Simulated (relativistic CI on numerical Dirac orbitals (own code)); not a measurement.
# What each ingredient does to the levels of Cm⁵⁵⁺

Base calculation: Dirac-Coulomb-Breit CI, orbitals from a KLI potential per configuration, model QED (radiative potential, 1s self-energy scaled to tabulated hydrogen-like ionisation energies), unscaled Slater integrals.

CI space (outside the closed core [Ar] 3d10): 4s²4p⁶4d⁵, 4s²4p⁶4d⁴4f, 4s²4p⁵4d⁶, 4s²4p⁵4d⁵4f, 4s4p⁶4d⁶, 4s4p⁶4d⁵4f, 4s²4p⁶4d⁴5s, 4s²4p⁶4d³4f5s, 4s²4p⁶4d⁴5p, 4s²4p⁶4d⁴5d, 4s²4p⁵4d⁵5s, 4p⁶4d⁶4f, 4s²4p⁶4d⁴5f, 4s²4p⁶4d³5s5p, 4s4p⁶4d⁴4f5s, 4s²4p⁶4d⁴5g, 4s²4p⁶4d⁴6s, 4p⁶4d⁷, 4p⁵4d⁸, 4p⁵4d⁷4f, 4s²4p⁶4d³5s², 4s²4p⁶4d²4f5s², 4s²4p⁵4d³4f5s², 4s4p⁶4d³4f5s². Double excitations out of closed p, d and f shells are left out; levels of such configurations are missing from the list, as are those of other unlisted configurations, and high levels can miss mixing partners. These lack a partner that the ground configuration has and come out too high: 4s²4p⁵4d⁵5s.

Variants: (1) Breit term removed. Shifts of the energy above 4s²4p⁶4d⁵ ²D5/2, in cm⁻¹, for the lowest level and the first level of each name with at least 55 % of one term (blank where a level changes its place among those of its configuration and J or its character, or is not in the variant):

```json
{"Level": "4s²4p⁶4d⁵ ²D5/2", "Base": "0", "Δ(1)": "0"}
{"Level": "4s²4p⁶4d⁵ ²D3/2", "Base": "732874", "Δ(1)": "+8957"}
{"Level": "4s²4p⁶4d⁵ ⁴G9/2", "Base": "1120901", "Δ(1)": "+22430"}
{"Level": "4s²4p⁶4d⁵ ²I13/2", "Base": "1137790", "Δ(1)": "+26261"}
{"Level": "4s²4p⁶4d⁵ ⁴D1/2", "Base": "1144616", "Δ(1)": "+18721"}
{"Level": "4s²4p⁶4d⁵ ²G7/2", "Base": "1195281", "Δ(1)": "+22327"}
{"Level": "4s²4p⁶4d⁵ ⁴F5/2", "Base": "1208045", "Δ(1)": "+19176"}
{"Level": "4s²4p⁶4d⁵ ²P3/2", "Base": "1351313", "Δ(1)": "+18856"}
```

At this charge energies of transitions that change n are usually good to better than 1 %, and those within a shell (Δn = 0) to a few per cent.

Ionisation energy from the two ground configurations alone: base 3359.86 eV; Breit term removed 3361.8 eV. The NIST ASD value (theoretical) is 3360 eV.

LS names give the leading component of a level, which can be under half, so a name can repeat, a term be missing and a line seem to break the LS rules.

Time and hardware: of two timed runs behind this, the shorter took 14 s of wall time and the longer 15 s, on one thread of Intel Xeon Platinum 8488C (Sapphire Rapids). The hosts were shared with other jobs.
